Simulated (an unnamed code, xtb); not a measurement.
# Relative energy of two isomers of C6H6F2S

We compare X, `CCc1sc(F)cc1F`, a singlet, with Y, `FC1(F)[C@@H]2CC(=S)[C@H]1C2`, a singlet. Both are isolated molecules in the gas phase, relaxed with B3LYP-D3(BJ)/def2-SVP; the shapes shown needn't be the lowest conformers.

X (Å):

```yaml
atoms:
  - { symbol: C, position_ang: [1.7255, -0.3115, 1.9584] }
  - { symbol: C, position_ang: [1.2268, -1.2027, 0.8135] }
  - { symbol: C, position_ang: [0.1178, -0.5974, 0.0087] }
  - { symbol: C, position_ang: [-2.0154, 0.3942, -0.8203] }
  - { symbol: C, position_ang: [-1.0548, 0.4259, -1.7864] }
  - { symbol: C, position_ang: [0.1563, -0.1440, -1.2815] }
  - { symbol: F, position_ang: [-3.2631, 0.8309, -0.9216] }
  - { symbol: F, position_ang: [1.2550, -0.2263, -2.0417] }
  - { symbol: S, position_ang: [-1.4812, -0.3136, 0.6793] }
  - { symbol: H, position_ang: [0.9184, -0.0979, 2.6772] }
  - { symbol: H, position_ang: [2.0926, 0.6524, 1.5737] }
  - { symbol: H, position_ang: [2.5461, -0.8001, 2.5069] }
  - { symbol: H, position_ang: [2.0513, -1.4129, 0.1143] }
  - { symbol: H, position_ang: [0.9072, -2.1795, 1.2167] }
  - { symbol: H, position_ang: [-1.1880, 0.8239, -2.7908] }
```

Y (Å):

```xyz
15

C    -1.5418    0.3148   -1.5589
C    -0.1907    0.0562   -0.8705
C    -0.2723    1.0449    0.3079
C    -0.8298    2.2602   -0.4418
C    -0.9689    1.7301   -1.8459
C     0.3991    0.9631   -1.9909
F    -2.6702    0.2269   -0.8193
F    -1.7467   -0.4242   -2.6754
S    -1.1612    3.7388    0.1242
H     0.1641   -0.9650   -0.6855
H     0.7100    1.2626    0.7543
H    -0.9544    0.7323    1.1123
H    -1.3850    2.3911   -2.6122
H     1.3065    1.5324   -1.7476
H     0.4945    0.4636   -2.9621
```

Runs give these differences E(Y) − E(X): GFN2-xTB +8.6 kcal/mol; HF/STO-3G +17.1 kcal/mol (at GFN2-xTB geometries); r2SCAN-D4/def2-SVP +11.7 kcal/mol (at GFN2-xTB geometries).

Q: Estimate E(Y) − E(X) at the level CCSD(T)/def2-SVP + ΔMP2/def2-TZVPP.

A: Calculated at CCSD(T)/def2-SVP + ΔMP2/def2-TZVPP: E(Y) − E(X) = +10.2 kcal/mol, so structure X lies lower.

The same difference at several levels:

```
                             level               geometry  E(Y) − E(X) (kcal/mol)  departure from the last row (kcal/mol)  job, with rough time for the two
                          GFN2-xTB               GFN2-xTB                      +8.6                                    −1.6                      optimisation
                         HF/STO-3G               GFN2-xTB                     +17.1                                    +6.9               single point, 0.5 s
                r2SCAN-D4/def2-SVP               GFN2-xTB                     +11.7                                    +1.5               single point, 5.3 s
             B3LYP-D3(BJ)/def2-SVP  B3LYP-D3(BJ)/def2-SVP                     +14.8                                    +4.6                optimisation, 38 s
                       HF/def2-SVP  B3LYP-D3(BJ)/def2-SVP                      +8.2                                    −2.0           part of the CCSD(T) run
                      MP2/def2-SVP  B3LYP-D3(BJ)/def2-SVP                      +7.8                                    −2.4           part of the CCSD(T) run
                  CCSD(T)/def2-SVP  B3LYP-D3(BJ)/def2-SVP                      +6.7                                    −3.5                      single point
CCSD(T)/def2-SVP + ΔMP2/def2-TZVPP  B3LYP-D3(BJ)/def2-SVP                     +10.2                                                     single point, 2.8 min
```

As drawn, Y has 5 C–C, 1 C=S in place of 2 C∷S, 3 C∷C (∷ is an aromatic bond). Structure X has a 5-membered ring (with an aromatic ring), Y a 4-membered ring and 2 5-membered rings.

None of the levels shown reverses the order. The largest departure from CCSD(T)/def2-SVP + ΔMP2/def2-TZVPP is that of HF/STO-3G, 6.9 kcal/mol. The last row adds to CCSD(T) the change of the MP2 difference between the two basis sets, here +3.5 kcal/mol, a large step that makes the value less sure.

With thermal terms from frequencies at re-optimised GFN2-xTB minima (ideal gas, soft modes damped towards free rotors, one conformer each, 298.15 K, 1 atm): the zero-point term adds +1.3 kcal/mol; ΔH is +10.4 and ΔG +12.7 kcal/mol.

The correlated steps freeze 13 core orbitals. Mirror images aren't counted in ΔG. Run with the unnamed code, xtb 6.7.1; the last row on 4 threads of Arm Neoverse V2 on a shared host.
